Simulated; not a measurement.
`C=[C](Cl)[GeH3]` + `SS` → `S[S][GeH3]` + `C=CCl` at 400 K and 1 bar (ligand exchange at a Ge–C bond).

Computed with an electronic-structure code on PBE0-D4/def2-TZVP structures; ΔE is electronic, products minus reactants. CBS: MP2 limit from def2 TZ/QZ plus the TZ coupled-cluster correction, frozen cores. This one scheme is used for every species. For Ge outer-core shells are correlated without core-valence functions, which leaves a few kJ/mol of doubt a bond. Scalar relativity is left out up to krypton. One conformer a species, not always the lowest.

```
          species  CCSD(T)/CBS energy (Eh)  H − E (kJ/mol)  S (J/(mol·K))
`C=[C](Cl)[GeH3]`              -2614.96715           176.6          360.6
             `SS`               -796.74576            65.3          266.1
     `S[S][GeH3]`              -2874.07545           117.9          355.7
          `C=CCl`               -537.65823           130.0          280.5
```

H − E and S are ideal-gas, rigid-rotor, harmonic terms from PBE0-D4/def2-TZVP, for one conformer and one mirror image of each species. 1 Eh = 2625.50 kJ/mol, R = 8.31446 J/(mol·K).

Q: By hand: ΔE, ΔH, ΔS and ΔG.

A: ΔE = (-2874.07545) + (-537.65823) − (-2614.96715) − (-796.74576) = -0.02077 Eh = -54.5 kJ/mol. Δ(H − E) = 117.9 + 130.0 − 176.6 − 65.3 = 6.0, so ΔH = -48.5 kJ/mol. ΔS = 355.7 + 280.5 − 360.6 − 266.1 = 9.5 J/(mol·K). ΔG = -48.5 − 400 × (9.5)/1000 = -52.3 kJ/mol.

Q: By hand: the equilibrium constant, and the temperature at which ΔG would vanish if ΔH and ΔS stayed fixed.

A: log₁₀ K = −ΔG/(RT ln 10) = 6.8. ΔH and −TΔS have one sign here, so there is no such temperature.

The number of gas molecules stays the same, so ΔS is small and ΔH decides. A doubt of 5 kJ/mol in ΔE shifts log₁₀ K by 0.7 here. Other conformers and mirror images would add mixing entropy, several J/(mol·K) or more a flexible species. These are equilibria of isolated gas molecules and say nothing of rates. Largest T1 diagnostic: 0.012 (customary marks: 0.02 for closed shells, 0.045 for open ones).

ΔS is within the doubt of such terms, so its sign, and with it that verdict, could turn.

Wall-clock times of runs on species here (4 to 9 atoms): PBE0-D4/def2-TZVP relaxation (4 runs), 4.2 s to 2.2 min each; PBE0-D4/def2-TZVP vibrational analysis (4 runs), 11 s to 3.4 min each. They ran on 2 to 4 threads of various Arm Neoverse and Intel Xeon processors. The hosts were shared with other jobs. The program was a development build.
